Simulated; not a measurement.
Results of a calculation; reference values are marked as such.
All-electron atom: neutral seaborgium in [Rn] 5f14 6d3 7s2 6f1 (not the ground configuration).

Level of theory: Dirac Kohn-Sham, PBEsol, spin-unpolarised, spherical densities, point nucleus; open shells fill j = l - 1/2 first (a radial shooting solver on a logarithmic mesh with Libxc functionals).

Energy parts (hartree):
part                        energy
total                  -40818.6735
kinetic                 55830.1520
electron-nucleus      -110816.2701
Hartree                 14788.0777
exchange-correlation     -620.6331

Orbitals (lengths in bohr, moments of r in powers of bohr; <r^-3> diverges for s and p1/2; r(max) is where P^2 peaks; r(90%) holds 90 % of the orbital's charge):
| orbital | occ. | eigenvalue (hartree) | <r^4> | r(max) | <r^-3> | r(90%) |
|---|---|---|---|---|---|---|
| 1s1/2 | 2 | -6096.549 | 8.686e-08 | 0.006026 | - | 0.0204 |
| 2s1/2 | 2 | -1206.572 | 0.00001086 | 0.03828 | - | 0.0715 |
| 2p1/2 | 2 | -1167.203 | 5.911e-06 | 0.02593 | - | 0.0610 |
| 2p3/2 | 4 | -873.4925 | 0.00001510 | 0.03693 | 59860 | 0.0775 |
| 3s1/2 | 2 | -317.9548 | 0.0003888 | 0.1095 | - | 0.174 |
| 3p1/2 | 2 | -300.3627 | 0.0003213 | 0.1004 | - | 0.167 |
| 3p3/2 | 4 | -230.2155 | 0.0006326 | 0.1219 | 15840 | 0.197 |
| 3d3/2 | 4 | -204.5713 | 0.0003855 | 0.09255 | 2858 | 0.175 |
| 3d5/2 | 6 | -191.8324 | 0.0004609 | 0.09794 | 1994 | 0.183 |
| 4s1/2 | 2 | -87.84568 | 0.007425 | 0.2425 | - | 0.362 |
| 4p1/2 | 2 | -79.66862 | 0.007316 | 0.2376 | - | 0.361 |
| 4p3/2 | 4 | -60.13127 | 0.01320 | 0.2775 | 4512 | 0.418 |
| 4d3/2 | 4 | -47.87962 | 0.01281 | 0.2636 | 788.0 | 0.417 |
| 4d5/2 | 6 | -44.56354 | 0.01485 | 0.2742 | 531.5 | 0.432 |
| 4f5/2 | 6 | -28.42818 | 0.01286 | 0.2262 | 141.6 | 0.419 |
| 4f7/2 | 8 | -27.47656 | 0.01378 | 0.2307 | 129.6 | 0.426 |
| 5s1/2 | 2 | -21.48550 | 0.1138 | 0.4876 | - | 0.712 |
| 5p1/2 | 2 | -18.01078 | 0.1285 | 0.4954 | - | 0.735 |
| 5p3/2 | 4 | -12.67344 | 0.2346 | 0.5727 | 1223 | 0.854 |
| 5d3/2 | 4 | -7.75464 | 0.3355 | 0.5985 | 187.9 | 0.936 |
| 5d5/2 | 6 | -6.98283 | 0.3962 | 0.6216 | 123.9 | 0.976 |
| 6s1/2 | 2 | -3.57305 | 2.424 | 0.9983 | - | 1.53 |
| 6p1/2 | 2 | -2.45760 | 3.611 | 1.067 | - | 1.69 |
| 6p3/2 | 4 | -1.53013 | 8.211 | 1.277 | 195.6 | 2.08 |
| 5f5/2 | 6 | -1.39007 | 1.387 | 0.6981 | 21.14 | 1.32 |
| 5f7/2 | 8 | -1.25418 | 1.580 | 0.7127 | 18.82 | 1.36 |
| 7s1/2 | 2 | -0.45236 | 115.3 | 2.453 | - | 4.04 |
| 6d3/2 | 3 | -0.39266 | 46.47 | 1.656 | 14.73 | 3.21 |
| 6d5/2 | 0 | -0.33534 | 62.95 | 1.766 | 8.861 | 3.47 |
| 6f5/2 | 1 | -0.01564 | 143700 | 16.61 | 0.0007161 | 23.9 |
| 6f7/2 | 0 | -0.01564 | 143800 | 16.61 | 0.0007234 | 23.9 |

The highest occupied level is 6f5/2 at -0.426 eV. The configuration is held as typed, so some empty levels lie below it. The density falls to 0.001 e/bohr^3 at r = 4.43 bohr. Summed over all electrons, <r^2> = 396.5 bohr^2, which gives a Langevin (diamagnetic) susceptibility term of -314 x 10^-6 cm^3/mol.

Time and hardware: the calculation behind this took 0.26 s of wall time on one thread (processor not recorded).
